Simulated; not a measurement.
The sulfur ion S+, configuration [Ne] 3s2 3p3 (the NIST ground configuration).

Calculated with a radial shooting solver on a logarithmic mesh with Libxc functionals: Dirac Kohn-Sham, RPBE, spin-unpolarised, spherical densities, point nucleus; open shells fill j = l - 1/2 first.

Energy parts (eV):
total: -10850.738
kinetic: 10899.610
electron-nucleus: -25711.405
Hartree: 4649.410
exchange-correlation: -688.352

Orbitals (lengths in bohr, moments of r in powers of bohr; <r^-3> diverges for s and p1/2; r(max) is where P^2 peaks):
orbital  occ.  eigenvalue (eV)  <r^-3>      <r>    <r^2>   r(max)
1s1/2       2        -2418.270       -  0.09683  0.01262  0.06327
2s1/2       2        -223.5612       -   0.4782   0.2722   0.3881
2p1/2       2        -169.0132       -   0.4405   0.2426   0.3248
2p3/2       4        -167.7500   80.63   0.4428   0.2450   0.3266
3s1/2       2         -27.6079       -    1.638    3.097    1.397
3p1/2       2         -16.8306       -    1.893    4.226    1.550
3p3/2       1         -16.7330   6.288    1.900    4.257    1.556

The highest occupied level is 3p3/2 at -16.733 eV. The density falls to 0.001 e/bohr^3 at r = 3.71 bohr. Summed over all electrons, <r^2> = 20.94 bohr^2, which gives a Langevin (diamagnetic) susceptibility term of -16.6 x 10^-6 cm^3/mol. For comparison, the ionisation energy in NIST's Atomic Spectra Database is 23.338 eV (measured). In exact Kohn-Sham theory the highest level is minus the ionisation energy, but local and semilocal functionals leave it too shallow, through self-interaction and a potential that decays too fast; potentials with the right tail come closer.

Beside tabulated values, note that spin-unpolarised runs miss the spin-polarisation part of the exchange energy of open shells.

Time and hardware: the run behind this took 0.07 s of wall time on one thread (processor not recorded).
